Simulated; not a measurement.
The numbers below are computed, except where a source is named.
Os20+, configuration [Kr] 4d10 4f10 (the NIST ground configuration).

Code: a radial shooting solver on a logarithmic mesh with Libxc functionals. Model: Dirac Kohn-Sham, BLYP, spin-unpolarised, spherical densities, finite nucleus; open shells fill j = l - 1/2 first; Fermi nuclear charge, rms radius 5.4126 fm.

Energy parts (eV):
part                       energy
total                  -465920.65
kinetic                 529062.81
electron-nucleus      -1137917.84
Hartree                 151710.11
exchange-correlation     -8775.72

Orbitals (lengths in bohr, moments of r in powers of bohr; <r^-3> diverges for s and p1/2; r(max) is where P^2 peaks; r(90%) holds 90 % of the orbital's charge):
orbital,occ.,eigenvalue (eV),<r^2>,<r^-3>,r(max),r(90%)
1s1/2,2,-74265.69,0.0004336,-,0.01103,0.0323
2s1/2,2,-13352.98,0.006584,-,0.06360,0.116
2p1/2,2,-12810.63,0.004683,-,0.04709,0.102
2p3/2,4,-11278.56,0.005878,17920,0.05414,0.113
3s1/2,2,-3500.760,0.04283,-,0.1790,0.284
3p1/2,2,-3257.506,0.03918,-,0.1673,0.276
3p3/2,4,-2922.816,0.04565,4108,0.1817,0.297
3d3/2,4,-2514.249,0.03522,713.2,0.1420,0.269
3d5/2,6,-2441.710,0.03699,600.7,0.1459,0.275
4s1/2,2,-1124.594,0.2038,-,0.4025,0.609
4p1/2,2,-1021.674,0.2075,-,0.4009,0.619
4p3/2,4,-939.2582,0.2376,1019,0.4297,0.661
4d3/2,4,-769.3634,0.2465,160.9,0.4221,0.686
4d5/2,6,-753.4831,0.2563,133.4,0.4308,0.699
4f5/2,6,-536.4962,0.2667,29.30,0.3829,0.742
4f7/2,4,-532.9212,0.2715,28.11,0.3867,0.749
5s1/2,0,-506.8974,0.8034,-,0.8273,1.19
5p1/2,0,-466.6901,0.8634,-,0.8536,1.24
5p3/2,0,-443.5021,0.9574,293.3,0.9036,1.30

The highest occupied level is 4f7/2 at -532.92 eV. The density falls to 0.001 e/bohr^3 at r = 1.50 bohr. Summed over all electrons, <r^2> = 7.739 bohr^2, which gives a Langevin (diamagnetic) susceptibility term of -6.13 x 10^-6 cm^3/mol. For comparison, the ionisation energy in NIST's Atomic Spectra Database is 570 eV (theoretical). In exact Kohn-Sham theory the highest level is minus the ionisation energy, but local and semilocal functionals leave it too shallow, through self-interaction and a potential that decays too fast; potentials with the right tail come closer.

Beside tabulated values, note that spin-unpolarised runs miss the spin-polarisation part of the exchange energy of open shells.

Cost: the run behind this took 0.12 s of wall time on one thread (processor not recorded).
